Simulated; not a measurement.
The neptunium ion Np2+, 91 electrons, occupied as [Xe] 4f14 5d10 5f5.25 6s1.75 6p6 (fractional occupations, a model configuration).

All-electron calculation, scalar-relativistic Kohn-Sham, HCTH/407, spin-unpolarised, spherical densities, point nucleus. Program: a radial shooting solver on a logarithmic mesh with Libxc functionals.

Energy parts (Ry):
part                        energy
total                  -57562.2009
kinetic                 68098.4035
electron-nucleus      -146007.7444
Hartree                 21340.0533
exchange-correlation     -992.9132

Orbitals (lengths in bohr, moments of r in powers of bohr):
orbital	occ.	eigenvalue (Ry)	<r^2>	<1/r>
1s	2	-8761.701	0.0002534	125.5
2s	2	-1646.752	0.003781	29.56
2p	6	-1362.496	0.003404	24.49
3s	2	-418.0641	0.02422	10.88
3p	6	-339.3987	0.02610	9.460
3d	10	-272.5864	0.02174	8.770
4s	2	-107.8745	0.1115	4.754
4p	6	-82.18448	0.1306	4.166
4d	10	-56.82083	0.1421	3.766
4f	14	-30.04691	0.1405	3.425
5s	2	-24.69109	0.4750	2.152
5p	6	-16.70035	0.6062	1.852
5d	10	-8.42221	0.8439	1.537
5f	5.25	-1.08762	2.584	0.9413
6s	1.75	-4.46282	2.334	0.9110
6p	6	-2.58934	3.607	0.7190
6d	0	-0.97402	9.152	0.4461
7s	0	-1.07313	13.89	0.3522
7p	0	-0.72293	21.48	0.2831

The highest occupied level is 5f at -14.798 eV. The density falls to 0.001 e/bohr^3 at r = 3.79 bohr. Summed over all electrons, <r^2> = 57.16 bohr^2, which gives a Langevin (diamagnetic) susceptibility term of -45.3 x 10^-6 cm^3/mol.

Timing: the run behind this needed 0.24 s (wall time) on one thread (processor not recorded).
